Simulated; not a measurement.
Reactions of CH₅ClGeO (`[CH3][GeH]([OH])[Cl]`).

Program: an electronic-structure code. Geometries: PBE0-D4/def2-TZVP. ΔE: electronic, gas phase. CCSD(T)/CBS adds triple-zeta CCSD(T) − MP2 to the extrapolated MP2 energy (def2 sets, frozen cores). This one scheme is used for every species, atoms too. For atomizations the MP2-based limit and the directly extrapolated one differ by several kJ/mol either way, and by 10 to 25 for some Ge, Se and Sn compounds, so smaller differences from it don't rank the levels. DFT in def2-TZVPP. No spin–orbit coupling; open shells (•) take unrestricted orbitals. Spin–orbit coupling would lower the free atoms: a little for C, Cl, F, O; clearly for Ge. def2 core potentials past Kr. Bonds to Ge, I, Sb, Se are less sure, by a few kJ/mol each and by 10 to 20 or more in all where they break to atoms, as the def2 sets lack core-valence functions. Scalar relativity is left out up to krypton. One conformer a species, not always the lowest.

```csv
reaction,r2SCAN-D4 (kJ/mol)
`[CH3][GeH]([OH])[Cl]` + `N[SiH2][SbH2]` → `[CH3][GeH2][Cl]` + `N[SiH2][SbH][OH]`,53
`[CH3][GeH]([OH])[Cl]` → Cl• + `[CH3][GeH][OH]`•,428
`[CH3][GeH]([OH])[Cl]` → C• + Cl• + Ge• + 5 H• + O•,3094
`[CH3][GeH]([OH])[Cl]` + HI → `[CH3][GeH]([Cl])[I]` + H₂O,-48
`[CH3][GeH]([OH])[Cl]` + H₂Se → `[CH3][GeH]([OH])[SeH]` + HCl,19
`[CH3][GeH]([OH])[Cl]` → CH₄ + `[OH][Ge][Cl]`,29
`[CH3][GeH]([OH])[Cl]` + NH₃ → `[CH3][GeH]([NH2])[OH]` + HCl,78
`[CH3][GeH]([OH])[Cl]` + F• → `[CH3][Ge]([OH])[Cl]`• + H–F,-231
`[CH3][GeH]([OH])[Cl]` + CH₃OH → `C[O][GeH]([OH])[Cl]` + CH₄,-56
`[CH3][GeH]([OH])[Cl]` → `[OH][GeH2][CH2]Cl`,172
```

Task: Give the CCSD(T)/CBS values in the same order. (Estimate.)

Result: the program gave: 50, 442, 3100, -54, 16, 28, 71, -224, -50, 167 kJ/mol.

Largest T1 diagnostic: 0.014, for `[OH][Ge][Cl]`.

Wall times of runs on species here (2 to 11 atoms): PBE0-D4/def2-TZVPP single point (20 runs), 0.15 to 4 s each; r2SCAN-D4/def2-TZVPP single point (20 runs), 0.45 to 6.5 s each; PBE0-D4/def2-TZVP relaxation (20 runs), 0.65 to 87 s each; PBE0-D4/def2-TZVP vibrational analysis (18 runs), 0.8 s to 3.1 min each; CCSD(T)/def2-TZVPP single point (20 runs), 0.25 s to 4.7 min each. They ran on 2 to 4 threads of various AMD EPYC, Arm Neoverse and Intel Xeon processors (where recorded). Some hosts were shared, and the program was a development build.
